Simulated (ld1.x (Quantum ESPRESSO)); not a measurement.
actinium (Ac): PAW pseudisation with LDA (PZ), scalar-relativistic reference atom.

ld1.x (Quantum ESPRESSO) 7.5 was run on this input:

```
&input
   title='Ac', zed=89., rel=1, dft='PZ', iswitch=3,
   config='[Rn] 5f0 6d1 7s1 7p0',
   nld=4, rlderiv=4.35, eminld=-5.0, emaxld=5.0, deld=0.02
 /
 &inputp
   pseudotype=3, lpaw=.true., tm=.true., lloc=-1, rcloc=3.30,
   nlcc=.true., new_core_ps=.true., rcore=1.05,
   which_augfun='BG', rmatch_augfun=1.20,
   file_pseudopw='Ac.UPF', file_wfcaegen='ae.wfc', file_wfcncgen='nc.wfc', file_beta='beta', file_chi='chi', file_wfcusgen='us.wfc'
 /
8
6S  1  0   2.00   0.00  2.40  2.70  0.0
7S  2  0   1.00   0.00  2.40  2.70  0.0
6P  2  1   6.00   0.00  2.90  4.00  0.0
7P  3  1   0.00   0.00  2.90  4.00  0.0
6D  3  2   1.00   0.00  2.05  2.60  0.0
6D  3  2   0.00   1.90  2.05  2.60  0.0
5F  4  3   0.00   0.00  1.40  1.50  0.0
5F  4  3   0.00   2.05  1.40  1.50  0.0
 &test
   configts(1)='5f0 6s2 6p6 6d1 7s1 7p0'
 /
```

Command:

```bash
ld1.x < Ac.in > Ac.out
```

Output (shortened: banner, matrices, multipoles, cross overlaps and the repeated all-electron block are left out):

```
[... start of the log left out ...]
     s(6S/6S) =  1.000000  <r> =   1.5955  <r2> =    2.8438  r(max) =   1.4533
     s(5D/5D) =  1.000000  <r> =   0.9610  <r2> =    1.0504  r(max) =   0.8597
     s(4F/4F) =  1.000000  <r> =   0.3788  <r2> =    0.1688  r(max) =   0.3009
     s(6P/6P) =  1.000000  <r> =   1.9676  <r2> =    4.3558  r(max) =   1.7531
     s(5F/5F) =  1.000000  <r> =   1.9236  <r2> =    4.8156  r(max) =   1.2509
     s(6D/6D) =  1.000000  <r> =   3.1890  <r2> =   11.7512  r(max) =   2.5828
     s(7S/7S) =  1.000000  <r> =   3.9745  <r2> =   17.6298  r(max) =   3.5746
     s(7P/7P) =  1.000000  <r> =   5.1915  <r2> =   30.0997  r(max) =   4.6477

     ------------------------ End of All-electron run ------------------------

     --------------------- Generating PAW atomic setup --------------------

      Generating local potential from pseudized AE potential:
      Matching radius rcloc =   3.3000

      Local pseudo, rcloc= 3.275 Estimated cut-off energy=     2.20 Ry

      Computing core charge for nlcc:

       r > 1.05 : true rho core
      Core charge pseudized with two Bessel functions
      Integrated core pseudo-charge :  29.68
      Wfc-us  6S rcutus= 2.681  Estimated cut-off energy=     7.87 Ry
      Wfc-us  7S rcutus= 2.681  Estimated cut-off energy=    15.95 Ry
      Wfc-us  6P rcutus= 4.000  Estimated cut-off energy=     5.65 Ry
      Wfc-us  7P rcutus= 4.000  Estimated cut-off energy=     4.43 Ry
      Wfc-us  6D rcutus= 2.615  Estimated cut-off energy=    16.23 Ry
           2        1290        1289   100.62126633126432

 %%%%%%%%%%%%%%%%%%%%%%%%%%%%%%%%%%%%%%%%%%%%%%%%%%%%%%%%%%%%%%%%%%%%%%%%%%%%%%
     Error in routine compute_chi (1):
     n is too large
 %%%%%%%%%%%%%%%%%%%%%%%%%%%%%%%%%%%%%%%%%%%%%%%%%%%%%%%%%%%%%%%%%%%%%%%%%%%%%%

     stopping ...
```

The run stopped because near the origin the numerical χ = (ε − T − V_loc)φ did not join its small-r series within 0.05 bohr.

The run took about 0.18 s on one core of a shared server CPU.
